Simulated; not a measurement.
Values are calculated unless marked as measured or tabulated.
Species: Gd+. Configuration: [Xe] 4f7 5d1 6s1.

Level of theory: Dirac Kohn-Sham, PBE, spin-unpolarised, spherical densities, finite nucleus; open shells fill j = l - 1/2 first; Fermi nuclear charge, rms radius 5.1569 fm (a radial shooting solver on a logarithmic mesh with Libxc functionals).

Energy parts (Ry):
part                       energy
total                 -22558.1475
kinetic                24595.6063
electron-nucleus      -55384.8651
Hartree                 8730.4263
exchange-correlation    -499.3150

Orbitals (lengths in bohr, moments of r in powers of bohr):
orbital  occ.  eigenvalue (Ry)      <r^4>  small-component weight
1s1/2       2        -3678.473  1.141e-06                5.68e-02
2s1/2       2        -607.4289  0.0001809                1.26e-02
2p1/2       2        -576.8420  0.0001119                1.26e-02
2p3/2       4        -525.6986  0.0001470                1.17e-02
3s1/2       2        -134.9900   0.007029                3.98e-03
3p1/2       2        -121.7256   0.006391                3.92e-03
3p3/2       4        -111.2349   0.007836                3.66e-03
3d3/2       4        -88.31761   0.005675                3.54e-03
3d5/2       6        -86.03208   0.006044                3.47e-03
4s1/2       2        -27.54360     0.1733                1.26e-03
4p1/2       2        -22.37806     0.1973                1.19e-03
4p3/2       4        -20.04434     0.2416                1.10e-03
4d3/2       4        -11.53185     0.3458                9.32e-04
4d5/2       6        -11.11000     0.3693                9.07e-04
4f5/2       6         -1.11441      2.715                5.35e-04
4f7/2       1         -1.05910      2.943                5.25e-04
5s1/2       2         -4.10436      5.944                2.70e-04
5p1/2       2         -2.68516      9.990                2.14e-04
5p3/2       4         -2.36589      12.85                1.91e-04
5d3/2       1         -0.62693      111.2                7.64e-05
5d5/2       0         -0.60411      123.3                7.24e-05
6s1/2       1         -0.67924      343.2                3.69e-05

The highest occupied level is 5d3/2 at -8.530 eV. The electron density at the nucleus is 6.285e+05 e/bohr^3. For comparison, the ionisation energy in NIST's Atomic Spectra Database is 12.08 eV (semi-empirical). In exact Kohn-Sham theory the highest level is minus the ionisation energy, but local and semilocal functionals leave it too shallow, through self-interaction and a potential that decays too fast; potentials with the right tail come closer. The density falls to 0.001 e/bohr^3 at r = 4.59 bohr.

Beside tabulated values, note that spin-unpolarised runs miss the spin-polarisation part of the exchange energy of open shells.

Timing: the calculation behind this took 0.16 s of wall time on one thread (processor not recorded).
